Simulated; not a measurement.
`[SiH3][AsH2]` + `OC(F)(F)F` → `FC(F)(F)O[SiH3]` + arsine  (cleavage of the Si–As bond)

Isolated molecules relaxed with PBE0-D4/def2-TZVP; ΔE leaves out vibrations. CBS: MP2 limit from def2 TZ/QZ plus the TZ coupled-cluster correction, frozen cores. For As outer-core shells are correlated without core-valence functions, which leaves a few kJ/mol of doubt a bond. Scalar relativity is left out up to krypton. Each species was taken in one conformer, which may not be the lowest.

| species | CCSD(T)/CBS(def2) energy (Eh) |
| --- | --- |
| `[SiH3][AsH2]` | -2527.08228 |
| `OC(F)(F)F` | -413.21409 |
| `FC(F)(F)O[SiH3]` | -703.52608 |
| `[AsH3]` | -2236.79077 |

Problem. Work out ΔE.

Solution. ΔE = (-703.52608) + (-2236.79077) − (-2527.08228) − (-413.21409) = -0.02048 Eh = -12.9 kcal/mol.

Largest T1 diagnostic among the species: 0.012.

In def2-TZVPP, CCSD(T) changes the Hartree–Fock value by +4.0 kcal/mol (the triples alone add +0.6 kcal/mol) and MP2 changes it by +4.0 kcal/mol. From PBE to PBE0 (25 % exact exchange), in def2-TZVPP and without D4, ΔE moves by −0.8 kcal/mol.

Wall times of runs on species here (4 to 9 atoms): PBE0-D4/def2-TZVPP single point (4 runs), 0.35 to 3.1 s each; PBE0-D4/def2-TZVP vibrational analysis (4 runs), 4.7 s to 2.3 min each. They ran on 2 to 4 threads of Arm Neoverse V1 (where recorded). Some hosts were shared with other jobs. The program was a development build.
